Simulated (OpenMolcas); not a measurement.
Cm5+ among 6 point charges of -0.5 e arranged as a trigonal antiprism (D3d), 2.6 Å from the ion, with a polar angle of 60.2° against the regular 54.74°.
```
   0.0000    2.2564    1.2918  -0.50
  -1.9541   -1.1282    1.2918  -0.50
   1.9541   -1.1282    1.2918  -0.50
   0.0000   -2.2564   -1.2918  -0.50
   1.9541    1.1282   -1.2918  -0.50
  -1.9541    1.1282   -1.2918  -0.50
```

* Program: OpenMolcas 26.06
* Method: CASSCF
* Basis: ANO-RCC-VDZP [8s7p5d3f1g]
* Scalar Hamiltonian: DKH2, point nucleus
* Active space: 5 electrons in 7 orbitals (5f)
* State averaging: 2S+1 = 6 odd, 21 roots; 2S+1 = 4 odd, 148 roots kept (CI in the orbitals of an earlier block, 108 in the spin-orbit step); 2S+1 = 2 odd, 150 roots kept (CI in the orbitals of an earlier block, 41 in the spin-orbit step)
* Spin-orbit coupling: RASSI with atomic mean-field integrals over the reference wave functions

(1) What is the spin-free ground state (labels of D3, the rotations of D3d)?

(2) Where is the first state of the same spin?

(3) What are the lowest two levels with spin-orbit coupling?

(4) What is χT at 300 K, and how does it compare with the textbook value?

Results:

(1) 6E, 2-fold in its orbital part, 100 % from free-ion H terms; it has the highest spin that f5 allows.

(2) 6E at 183 cm-1 above the ground state.

(3) A 2-fold level E1/2 with g = 0.00, 0.00, 1.66, then a 2-fold level E3/2 188.0 cm-1 above it. Their leading multiplicities are 6 (79 %) and 6 (79 %).

(4) Hund's rules give f5 the level 6H5/2 with g = 0.286, so an isolated free-ion multiplet has χT = g² J(J+1) / 8 = 0.089 cm3 K/mol. The computed 0.178 at 300 K differs by +99 %, through the field's splitting, the mixing of terms and any other multiplet in reach.

High states are left out of the spin-orbit mixing, so the order of close 5f levels may be wrong. Point charges carry no covalency, so the field is a model and not that of real ligands. The first state left out of the spin-orbit step lies near 34000 cm-1 above the lowest spin-free state of the reference (among the parities and spins computed), and the lists stop at four fifths of that energy or lower. No measured value stands beside these numbers.

The OpenMolcas run behind this took 87 s (wall time) on one thread (processor not recorded). The command was `OMP_NUM_THREADS=1 MOLCAS_MEM=2252 MOLCAS_PROJECT=a pymolcas a.inp > a.log`.
